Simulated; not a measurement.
Cn, 112 electrons, occupied as [Rn] 5f14 6d10 7s2 (a chosen configuration; the ground configuration is not known).

All-electron calculation, scalar-relativistic Kohn-Sham, BP86, spin-polarised, spherical densities, finite nucleus; Fermi nuclear charge, rms radius 6.07 fm (estimated from 0.836 A^(1/3) + 0.57 fm). Program: a radial shooting solver on a logarithmic mesh with Libxc functionals.

Energy parts (hartree):
part                        energy
total                  -46912.9084
kinetic                 62076.1612
electron-nucleus      -125023.3157
Hartree                 16720.7166
exchange-correlation     -686.4704

Orbitals (lengths in bohr, moments of r in powers of bohr; <r^-3> diverges for s and p1/2):
| orbital | occ. | eigenvalue (hartree) | <r^-3> |
|---|---|---|---|
| 1s | 2 | -7061.863 | - |
| 2s | 2 | -1437.354 | - |
| 2p | 6 | -1080.088 | 116200 |
| 3s | 2 | -384.9648 | - |
| 3p | 6 | -289.6538 | 30570 |
| 3d | 10 | -231.7072 | 2681 |
| 4s | 2 | -109.7078 | - |
| 4p | 6 | -78.87185 | 8873 |
| 4d | 10 | -56.82735 | 734.0 |
| 4f | 14 | -36.36232 | 172.2 |
| 5s | 2 | -28.26385 | - |
| 5p | 6 | -18.01087 | 2531 |
| 5d | 10 | -9.99553 | 184.8 |
| 5f | 14 | -2.67093 | 31.39 |
| 6s | 2 | -4.99048 | - |
| 6p | 6 | -2.25251 | 500.2 |
| 6d | 10 | -0.30181 | 19.39 |
| 7s | 2 | -0.34605 | - |

The highest occupied level is 6d at -8.213 eV. The electron density at the nucleus is 4.056e+07 e/bohr^3 (large components only).

Timing: the run behind this took 0.48 s of wall time on one thread (processor not recorded).
